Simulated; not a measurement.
All-electron atom: Gd in [Xe] 4f7 6s2 6d1 (not the ground configuration).

Calculated with a radial shooting solver on a logarithmic mesh with Libxc functionals: Dirac Kohn-Sham, exchange-only PBE, spin-unpolarised, spherical densities, point nucleus; open shells are shared between the two j in proportion to 2j + 1.

Energy parts (eV):
| part | energy |
|---|---|
| total | -306845.22 |
| kinetic | 334759.60 |
| electron-nucleus | -753653.53 |
| Hartree | 118741.75 |
| exchange | -6693.04 |

Orbitals (lengths in bohr, moments of r in powers of bohr; r(max) is where P^2 peaks):
orbital  occ.  eigenvalue (eV)   r(max)      <r^4>  small-component weight
1s1/2       2        -50058.19  0.01391  1.141e-06                5.69e-02
2s1/2       2        -8264.992  0.07916  0.0001808                1.26e-02
2p1/2       2        -7847.720  0.05981  0.0001119                1.26e-02
2p3/2       4        -7151.773  0.06564  0.0001469                1.17e-02
3s1/2       2        -1835.631   0.2245   0.007028                3.98e-03
3p1/2       2        -1654.955   0.2117   0.006392                3.92e-03
3p3/2       4        -1512.202   0.2240   0.007837                3.66e-03
3d3/2       4        -1200.472   0.1780   0.005674                3.54e-03
3d5/2       6        -1169.369   0.1815   0.006044                3.47e-03
4s1/2       2        -373.3003   0.5159     0.1733                1.27e-03
4p1/2       2        -302.9902   0.5202     0.1973                1.19e-03
4p3/2       4        -271.2018   0.5464     0.2416                1.10e-03
4d3/2       4        -155.4423   0.5541     0.3458                9.32e-04
4d5/2       6        -149.6965   0.5626     0.3693                9.08e-04
4f5/2       3         -13.6992   0.5643      2.562                5.38e-04
4f7/2       4         -12.9425   0.5692      2.762                5.28e-04
5s1/2       2         -54.3152    1.196      5.856                2.72e-04
5p1/2       2         -34.8953    1.301      9.743                2.17e-04
5p3/2       4         -30.4849    1.376      12.49                1.94e-04
5d3/2       0          -6.4274    1.874      99.36                8.11e-05
5d5/2       0          -6.0943    1.918      110.5                7.71e-05
6s1/2       2          -6.8137    3.168      341.2                3.84e-05
6p1/2       0          -3.5273    3.903      955.0                2.35e-05
6p3/2       0          -3.1464    4.156       1222                2.10e-05
6d3/2     0.4          -0.4538    9.216      41520                4.46e-06
6d5/2     0.6          -0.4401    9.407      44760                4.32e-06

The highest occupied level is 6d5/2 at -0.440 eV. The configuration is held as typed, so some empty levels lie below it. Summed over all electrons, <r^2> = 223.0 bohr^2, which gives a Langevin (diamagnetic) susceptibility term of -177 x 10^-6 cm^3/mol. The density falls to 0.001 e/bohr^3 at r = 4.97 bohr.

Timing: the run behind this took 0.15 s on one thread (processor not recorded).
